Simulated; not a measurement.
All-electron atom: Ag32+ in [Ne] 3s1.75 3p3 4f0.25 (fractional occupations, a model configuration).

All-electron calculation, Dirac Kohn-Sham, PBE, spin-unpolarised, spherical densities, point nucleus; open shells fill j = l - 1/2 first. Program: a radial shooting solver on a logarithmic mesh with Libxc functionals.

Energy parts (hartree):
| part | energy |
|---|---|
| total | -4517.60807 |
| kinetic | 4763.25524 |
| electron-nucleus | -9878.60737 |
| Hartree | 690.49267 |
| exchange-correlation | -92.74862 |

Orbitals (lengths in bohr, moments of r in powers of bohr; r(max) is where P^2 peaks; r(90%) holds 90 % of the orbital's charge):
orbital  occ.  eigenvalue (hartree)  r(90%)   r(max)
1s1/2       2             -994.4766  0.0558  0.02015
2s1/2       2             -198.5692   0.205   0.1134
2p1/2       2             -189.5877   0.184  0.08762
2p3/2       4             -182.9783   0.190  0.09178
3s1/2    1.75             -75.78709   0.475   0.3089
3p1/2       2             -72.57974   0.463   0.2922
3p3/2       1             -70.98793   0.473   0.2998
3d3/2       0             -66.29457   0.427   0.2366
3d5/2       0             -65.92368   0.430   0.2387
4s1/2       0             -39.41010   0.870   0.6220
4p1/2       0             -38.06529   0.867   0.6140
4p3/2       0             -37.46619   0.881   0.6251
4f5/2    0.25             -34.03220   0.762   0.4623
4f7/2       0             -33.98000   0.764   0.4635
5f5/2       0             -21.48305    1.33   0.9684
5f7/2       0             -21.45630    1.33   0.9700

The highest occupied level is 4f5/2 at -926.06 eV. The configuration is held as typed, so some empty levels lie below it. The density falls to 0.001 e/bohr^3 at r = 1.08 bohr. Summed over all electrons, <r^2> = 0.7746 bohr^2, which gives a Langevin (diamagnetic) susceptibility term of -0.613 x 10^-6 cm^3/mol.

Cost: the run behind this took 0.12 s on one thread (processor not recorded).
